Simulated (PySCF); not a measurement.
Job file and geometry (Å, from GFN2-xTB) of an NMR shielding run on SMILES C[S@+]1C[S@](=O)[CH2][GaH2-]1, C₃H₉GaOS₂, GIAO PBE0/pcSseg-1 NMR shielding, non-relativistic, gas phase in PySCF 2.14.0, density-fitted response routines; density fitting, a coarse starting grid and PySCF grid level 2 are the driver's defaults:

```
$ OMP_NUM_THREADS=1 python probes_run.py task.json out

{"job": {"kind": "nmr", "xc": "PBE0", "basis": "pcSseg-1"}, "charge": 0, "multiplicity": 1}
C      1.987077    -0.116072    -0.768597
S      1.281675    -0.424004     0.881094
C     -0.128544    -1.483494     0.469047
S     -1.818741    -0.712012     0.741643
O     -2.682965    -1.630493     0.001762
C     -1.523666     0.757928    -0.301919
Ga    -0.076728     1.661642     0.799318
H      1.287872     0.441865    -1.394392
H      2.885680     0.475421    -0.608902
H      2.247653    -1.069436    -1.218849
H     -0.092510    -2.357872     1.117449
H     -0.076164    -1.798914    -0.570941
H     -1.379018     0.436247    -1.337955
H     -2.471475     1.305397    -0.265742
H     -0.433545     1.917789     2.286680
H      0.985801     2.604951     0.158893
```

Q: What does the program print?

A: 
```
coarse grid: 63016 points
cycle   1  E = -2914.9026757661  dE =  4.736e-01  |g| = 1.279e+00  |ddm| = 3.936e+00
cycle   2  E = -2913.8488291750  dE =  1.054e+00  |g| = 2.544e+00  |ddm| = 4.715e+00
cycle   3  E = -2915.0520038829  dE = -1.203e+00  |g| = 5.860e-01  |ddm| = 4.398e+00
cycle   4  E = -2915.1138598211  dE = -6.186e-02  |g| = 1.310e-01  |ddm| = 6.364e-01
cycle   5  E = -2915.1159711649  dE = -2.111e-03  |g| = 3.677e-02  |ddm| = 1.305e-01
cycle   6  E = -2915.1163238700  dE = -3.527e-04  |g| = 1.179e-02  |ddm| = 5.460e-02
cycle   7  E = -2915.1163565897  dE = -3.272e-05  |g| = 3.377e-03  |ddm| = 1.423e-02
cycle   8  E = -2915.1163590124  dE = -2.423e-06  |g| = 5.979e-04  |ddm| = 4.103e-03
final grid: 129968 points
cycle   9  E = -2915.1164590288  dE = -1.903e-07  |g| = 8.059e-04  |ddm| = 3.285e-03
cycle  10  E = -2915.1164587758  dE =  2.530e-07  |g| = 1.308e-03  |ddm| = 2.359e-03
cycle  11  E = -2915.1164591897  dE = -4.139e-07  |g| = 1.819e-04  |ddm| = 1.512e-03
cycle  12  E = -2915.1164591956  dE = -5.964e-09  |g| = 3.925e-05  |ddm| = 1.857e-04
cycle  13  E = -2915.1164591960  dE = -3.347e-10  |g| = 9.550e-06  |ddm| = 5.426e-05
converged SCF energy = -2915.1164591960

GIAO shielding tensors (ppm)
atom      isotropic    diamagn.    paramagn.     s11        s22        s33       span
  0 C      154.839     251.999     -97.160    134.100    148.020    182.397     48.297
  1 S      586.798    1057.033    -470.235    466.213    527.827    766.354    300.142
  2 C      122.863     256.242    -133.379     85.429    125.545    157.615     72.186
  3 S      122.083    1051.413    -929.330    -32.504     54.098    344.655    377.159
  4 O      217.597     394.821    -177.224      8.918    250.676    393.197    384.280
  5 C      137.978     256.417    -118.438     97.645    134.572    181.718     84.073
  6 Ga    1427.562    2636.909   -1209.348   1389.588   1407.795   1485.302     95.714
  7 H       28.795      30.648      -1.853     23.458     29.637     33.291      9.834
  8 H       29.326      29.230       0.096     24.518     25.523     37.938     13.420
  9 H       29.350      29.529      -0.179     23.992     26.532     37.525     13.533
 10 H       27.733      30.797      -3.065     23.007     26.887     33.304     10.297
 11 H       29.364      32.554      -3.190     25.706     28.187     34.200      8.494
 12 H       29.142      31.806      -2.663     25.729     27.762     33.936      8.208
 13 H       29.074      30.156      -1.082     25.805     26.680     34.736      8.930
 14 H       26.980      28.296      -1.316     20.909     22.067     37.965     17.056
 15 H       27.101      28.630      -1.529     20.156     23.695     37.452     17.296
```

Relativistic effects, spin–orbit coupling among them, are left out; they matter for Ga and for the light atoms bonded to it.

Size and cost of the density-fitted run: 202 basis functions, 42 s wall time on 1 thread of an Arm Neoverse V1, shared host; peak memory 1 GiB.
